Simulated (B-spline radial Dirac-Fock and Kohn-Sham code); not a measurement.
**X-ray form factors of americium in several charge states**

Method: Dirac-Fock orbitals of the configuration average with a finite nucleus. Computed with a radial B-spline solver.

Configurations: Am [Rn] 5f7 7s2; Am⁵⁺ [Rn] 5f4; Am⁷⁺ [Xe] 4f14 5d10 5f3 6s2 6p5; Am⁸⁺ [Xe] 4f14 5d10 5f3 6s2 6p4. The first column is f₀ of Am, the others are differences from it.

```tsv
s (Å⁻¹)	Am	Δ Am⁵⁺	Δ Am⁷⁺	Δ Am⁸⁺
0	95.000	-5.000	-7.000	-8.000
0.05	93.297	-4.081	-5.967	-6.910
0.1	89.459	-2.471	-4.048	-4.835
0.15	84.987	-1.343	-2.502	-3.074
0.2	80.328	-0.712	-1.445	-1.790
0.25	75.684	-0.362	-0.739	-0.887
0.3	71.258	-0.172	-0.300	-0.307
0.35	67.181	-0.075	-0.060	+0.014
0.4	63.489	-0.024	+0.054	+0.156
0.45	60.157	+0.011	+0.099	+0.193
0.5	57.138	+0.042	+0.116	+0.184
0.6	51.843	+0.091	+0.128	+0.133
0.7	47.313	+0.104	+0.120	+0.091
0.8	43.387	+0.080	+0.087	+0.054
0.9	39.964	+0.036	+0.038	+0.017
1	36.954	-0.006	-0.010	-0.016
1.1	34.276	-0.035	-0.043	-0.039
1.2	31.857	-0.046	-0.058	-0.048
1.4	27.608	-0.036	-0.047	-0.039
1.6	24.004	-0.012	-0.018	-0.016
```
